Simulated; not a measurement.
Reactions of C8H18O, SMILES `CCC(C)OC(C)CC`.

Computed with an electronic-structure code on PBE0-D4/def2-TZVP structures; ΔE is electronic, products minus reactants. CBS: MP2 limit from def2 TZ/QZ plus the TZ coupled-cluster correction, frozen cores. This one scheme is used for every species, atoms too. For atomizations the MP2-based limit and the directly extrapolated one differ by several kJ/mol either way, and by 10 to 25 for some Ge, Se and Sn compounds, so smaller differences from it don't rank the levels. Functionals use def2-TZVPP. Open shells (•) are unrestricted, without spin–orbit coupling. Spin–orbit coupling would lower the free atoms: a little for C, O. One conformer a species, not always the lowest.

```csv
reaction,MP2/CBS(def2) (kcal/mol),PBE0-D4 (kcal/mol),HF/CBS(def2) (kcal/mol),CCSD(T)/def2-SVP (kcal/mol),CCSD(T)/CBS(def2) (kcal/mol)
`CC[C@H](C)O[C@@H](C)CC` + H–F → `CCC(C)F` + `CCC(C)O`,3.6,0.0,-5.8,1.6,1.7
`CC[C@H](C)O[C@@H](C)CC` → `CCCCCCCCO`,0.4,0.7,0.3,3.6,0.8
`CC[C@H](C)O[C@@H](C)CC` → `CCCCOCCCC`,9.6,8.1,4.9,10.1,8.9
`CC[C@H](C)O[C@@H](C)CC` → `CCC(C)OC(C)(C)C`,-1.6,-0.1,2.1,-0.4,-1.1
`CC[C@H](C)O[C@@H](C)CC` → `CC(C)COC(C)(C)C`,-0.8,0.5,1.4,0.3,-0.3
`CC[C@H](C)O[C@@H](C)CC` + H₂ → `CCCC` + `CCC(C)O`,-17.6,-18.7,-24.8,-15.1,-17.9
`CC[C@H](C)O[C@@H](C)CC` → 8 C• + 18 H• + O•,2602.3,2593.3,1938.0,2484.2,2576.8
`CC[C@H](C)O[C@@H](C)CC` → `CCCCC(CC)CO`,-0.5,0.6,2.8,2.6,0.3
`CC[C@H](C)O[C@@H](C)CC` → `CCCCOC(C)(C)C`,1.1,1.7,1.6,1.9,1.3
`CC[C@H](C)O[C@@H](C)CC` + NH₃ → `CCC(C)N` + `CCC(C)O`,2.3,1.8,0.4,3.2,2.4
```

Largest T1 diagnostic: 0.010, for `CCC(C)OC(C)(C)C`.

Wall times of runs on species here (2 to 27 atoms): PBE0-D4/def2-TZVPP single point (14 runs), 0.05 to 12 s each on 2 to 5 threads, plus one NVIDIA H100 GPU for 7 of the runs; PBE0-D4/def2-TZVP vibrational analysis (7 runs), 0.15 s to 4 min each on 2 to 4 threads. They ran on various AMD EPYC and Intel Xeon processors (where recorded). Some hosts and some GPUs were shared with other jobs. The program was a development build.
